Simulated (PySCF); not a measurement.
Ga2(mu-F)2(F)4 (F6Ga2), SMILES [F][Ga]([F])[F].[F][Ga]([F])[F] (of the two monomers; the molecule is their bridged dimer), neutral, multiplicity 1.

Coordinates come from a B3LYP-D3(BJ)/def2-SVP optimisation. The isomer is the one that the SMILES or the coordinates give; other isomers of the formula were not compared.

Two levels are set side by side: TDA-PBE/def2-SVPD (PySCF) and TDA-PBE0/def2-SVPD (PySCF). Vertical, same geometry. The lowest singlet is HOMO→LUMO 99 % with PBE and HOMO→LUMO 89 % with the other functional; states are paired by order. Differences are taken from unrounded values.

```csv
quantity,TDA-PBE
lowest singlet excitation (eV),6.21
lowest triplet excitation (TDA) (eV),6.02
first bright state (f over 0.05) (eV),6.45
its oscillator strength,0.09
```

Task: These are the TDA-PBE values. What does TDA-PBE0 give? (The exact figures need the calculation; the answer reports its results.)

Result: 
| quantity | TDA-PBE0 | TDA-PBE minus TDA-PBE0 |
|---|---|---|
| lowest singlet excitation (eV) | 7.75 | -1.54 |
| lowest triplet excitation (TDA) (eV) | 7.34 | -1.33 |
| first bright state (f over 0.05) (eV) | 7.97 | -1.52 |
| its oscillator strength | 0.16 | -0.07 |

Functionals without exact exchange tend to place singlet excitations lower, as here. Differences between two approximate levels are no errors against the true value.

Rough cost on one machine, each run with all the roots and properties that it gave: TDA-PBE0 against TDA-PBE about 3 times.
